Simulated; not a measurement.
Starting geometry of a relaxation: [SnH3]+ (intended: SMILES [SnH3+]), bond Sn1-H2 stretched by 0.9 A.

```xyz
4

Sn    -0.0913     0.0595    -0.1985
H      0.9434    -0.6517     2.1142
H     -0.4947     1.7261    -0.4887
H     -0.3575    -1.1339    -1.4270
```
Charge +1, spin multiplicity 1.

Problem. Where does a relaxation with PBE-D3(BJ)/def2-TZVP with def2 ECPs, restricted take it?

Solution. After 7 energy evaluations the energy has fallen by 47.1 kcal/mol and the intended bonds are there. Against the start: Newly counted as bonds: Sn1–H2 (2.63 → 1.70 Å). The end point (D3h): minimum.

Final geometry:
Bonds (Å): Sn1–H2 1.702, Sn1–H3 1.702, Sn1–H4 1.702; angles (°): H2–Sn1–H3 120.0, H2–Sn1–H4 120.0, H3–Sn1–H4 120.0.

Bonds are judged by distance (1.2 times the sum of covalent radii, 1.32 for bridging hydrogen, 1.5 where pieces are held stiffly; atoms across a flat four-ring of two O, N, S or halogen bridges, and doubly bridged s-block atoms, are not joined).
